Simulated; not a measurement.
`C[CH](C)[InH2]` + HI → `[InH2][I]` + `CCC`  (ligand exchange at the In–C bond)

Program: an electronic-structure code. Geometries: PBE0-D4/def2-TZVP. ΔE: electronic, gas phase. CCSD(T)/CBS adds triple-zeta CCSD(T) − MP2 to the extrapolated MP2 energy (def2 sets, frozen cores). Elements past krypton have def2 core potentials. For I, In outer-core shells are correlated without core-valence functions, which leaves a few kJ/mol of doubt a bond.

| species | MP2/def2-SVP energy (Eh) |
| --- | --- |
| `C[CH](C)[InH2]` | -308.45344 |
| HI | -297.36008 |
| `[InH2][I]` | -487.26581 |
| `CCC` | -118.62702 |

Question: Work out ΔE.

Answer: ΔE = (-487.26581) + (-118.62702) − (-308.45344) − (-297.36008) = -0.07931 Eh = -208.2 kJ/mol. CCSD(T)/CBS gives -198.8 kJ/mol.

Largest T1 diagnostic among the species: 0.012.

In def2-TZVPP, CCSD(T) changes the Hartree–Fock value by +45.5 kJ/mol (the triples alone add +4.5 kJ/mol) and MP2 changes it by +41.5 kJ/mol. The D4 term adds +7.4 kJ/mol with B3LYP and +4.1 kJ/mol with PBE0; it sums over pairs of atoms, weighted by their polarisabilities, and B3LYP, whose exchange is more repulsive, gets the larger term. Leaving LDA and LC-ωPBE aside and taking each functional with its dispersion term where it has one, the values, not all of them listed here, spread over 25.2 kJ/mol, from BHLYP-D4 to revPBE-D4. LDA lies +9.1 kJ/mol from PBE without D4.

B3LYP here is the variant with VWN-RPA as its local correlation; programs differ in this.

Wall-clock times of runs on species here (2 to 13 atoms): revPBE-D4/def2-TZVPP single point (4 runs), 0.3 to 4.9 s each; PBE-D4/def2-TZVPP single point (4 runs), 0.4 to 6 s each; PBE0-D4/def2-TZVPP single point (4 runs), 0.35 to 7 s each; LC-wPBE/def2-TZVPP single point, 8 s; PBE0-D4/def2-TZVP relaxation (4 runs), 2 to 79 s each; PBE0-D4/def2-TZVP vibrational analysis (4 runs), 3.6 s to 10 min each. They ran on 2 threads (processor not recorded). The program was a development build.
